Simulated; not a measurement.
Species: No0.5+. Configuration: 1s1.5 2s2 2p6 3s2 3p6 3d10 4s2 4p6 4d10 4f14 5s2 5p6 5d10 5f14 6s2 6p6 7s2 (fractional occupations, a model configuration). Method: Dirac Kohn-Sham, PBE, spin-unpolarised, spherical densities, finite nucleus; Fermi nuclear charge, rms radius 5.9 fm (estimated from 0.836 A^(1/3) + 0.57 fm); computed with a radial shooting solver on a logarithmic mesh with Libxc functionals.

Normalised radial functions P(r) = r R(r) (large component), r in bohr:

```
   r/bohr * 7s1/2 (the largest magnitude, 0.605, reaches the edge; | marks zero)
 0.001276                             |*
 0.001757                             | *
 0.002419                             | *
 0.003332                             | *
 0.004588                             | *
 0.006268                             | *
 0.008633                             |*
  0.01189                             *
  0.01637                            *|
  0.02255                           * |
  0.03105                          *  |
  0.04242                           * |
  0.05841                             |*
  0.08044                             |   *
   0.1108                             |  *
   0.1526                           * |
   0.2084                       *     |
    0.287                            *|
   0.3953                             |      *
   0.5443                             |    *
   0.7496                     *       |
    1.024                 *           |
     1.41                            *|
    1.942                             |                *
    2.675                             |                          *
    3.683                             |                        *
    5.032                             |              *
    6.929                             |    *
    9.543                             |*
```

7s1/2: eigenvalue -7.544 eV, 6 radial nodes at r = 0.0126, 0.0531, 0.137, 0.297, 0.619, 1.43 bohr, <r> = 3.44 bohr, 90 % of the charge inside 5.05 bohr.

Time and hardware: the calculation behind this took 0.23 s on one thread (processor not recorded).
